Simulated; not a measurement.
The numbers below are computed, except where a source is named.
Ce4+, configuration [Xe] (the NIST ground configuration). Level of theory: Dirac Kohn-Sham, BLYP, spin-unpolarised, spherical densities, finite nucleus; Fermi nuclear charge, rms radius 4.8771 fm (a radial shooting solver on a logarithmic mesh with Libxc functionals).

Spin-orbit splittings of the eigenvalues, e(l+1/2) - e(l-1/2), with zeta = 2 splitting/(2l+1) and mean radii in bohr:

| shell | occ. | splitting (eV) | zeta (eV) | <r> j=l-1/2 | <r> j=l+1/2 |
|---|---|---|---|---|---|
| 2p | 6 | 446.7 | 297.8 | 0.08794 | 0.09415 |
| 3p | 6 | 87.75 | 58.50 | 0.2681 | 0.2803 |
| 3d | 10 | 18.84 | 7.535 | 0.2514 | 0.2552 |
| 4p | 6 | 19.08 | 12.72 | 0.6533 | 0.6802 |
| 4d | 10 | 3.378 | 1.351 | 0.7316 | 0.7410 |
| 5p | 6 | 3.250 | 2.167 | 1.601 | 1.665 |

Timing: the calculation behind this needed 0.16 s of wall time on one thread (processor not recorded).
